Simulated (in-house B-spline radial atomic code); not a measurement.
The numbers below are computed, except where a source is named.
**C6 from the polarisability at imaginary frequency: neutral radium**

OLYP linear response of the closed shell [Rn] 7s2, from an all-electron radial atomic-structure program (B-spline basis); scalar-relativistic (spin-free one-electron X2C), finite nucleus, no spin-orbit coupling; shells from n = 5 respond.

The dispersion coefficient of two like species is C6 = (3/π) ∫ α(iu)² du from 0 to ∞.

| u (hartree) | α(iu) (bohr³) |
| --- | --- |
| 0 | 281.8 |
| 0.03 | 254.4 |
| 0.07 | 179.9 |
| 0.12 | 110 |
| 0.2 | 58.53 |
| 0.3 | 34.49 |
| 0.45 | 20.86 |
| 0.7 | 12.27 |
| 1 | 7.855 |
| 1.5 | 4.582 |
| 2.5 | 2.251 |
| 5 | 0.7989 |

**Question.** Fit one oscillator, α(iu) = α(0)/(1 + u²/ω²), through u = 0.12 and estimate C6.

**Answer.** From α(0)/α(iu) − 1 = 281.8/110.0 − 1 = 1.5618, ω = u/√1.5618 = 0.0960 hartree (2.6 eV). London's formula gives C6 = (3/4) α(0)² ω = 0.75 × 281.8² × 0.0960 = 5719 hartree·bohr⁶, and the oscillator holds f = α(0) ω² = 2.60 electrons, of a sum of oscillator strengths of 31.0.

**Question.** How does that compare with the full integral?

**Answer.** The program's quadrature over all excitations gives C6 = 5857, so the single oscillator is off by -2.4 %. At the last point the fit gives α = 0.104 against 0.799: higher excitations, and deeper shells where there are any, keep the true curve higher at large u.

Time and hardware: the calculation behind this took 2.5 s on one thread of Arm Neoverse N1. The host was shared with other jobs.
